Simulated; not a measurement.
Results of a calculation; reference values are marked as such.
Task: These are the eigenvalues of the occupied orbitals of an atom or ion with whole-number occupations (hartree). Level of theory: non-relativistic Kohn-Sham, PBE, spin-polarised, spherical densities, point nucleus (a radial shooting solver on a logarithmic mesh with Libxc functionals).

orbital  eigenvalue
1s up     -3779.084
1s down   -3779.082
2s up     -659.7509
2s down   -659.7491
2p up     -638.6381
2p down   -638.6364
3s up     -169.4978
3s down   -169.4895
3p up     -159.1550
3p down   -159.1473
3d up     -139.8344
3d down   -139.8285
4s up     -45.61850
4s down   -45.61349
4p up     -40.82927
4p down   -40.82399
4d up     -31.89861
4d down   -31.89268
4f up     -19.52375
4f down   -19.51586
5s up     -12.67262
5s down   -12.64231
5p up     -10.79450
5p down   -10.76235
5d up      -7.49235
5d down    -7.45542
6s up      -4.29342
6p up      -3.66859
5f up      -3.64752
6p down    -3.61927

Which element is it, and in what charge state? The configuration may be excited. Open shells, if any, are filled with parallel spins first.

Result: Z = 93, neptunium, charge +7: Np7+ in [Xe] 4f14 5d10 5f1 6s1 6p6. The list shows which subshells hold electrons but not how many an open one holds; the 1s level, -3779.1 hartree, gives Z - s = 86.9 by -(Z - s)^2/2, which with screening narrows Z to a few neighbours, and the depths of the outer levels then fix element, charge and occupations together.

Run time: the run behind this took 0.23 s on one thread (processor not recorded).
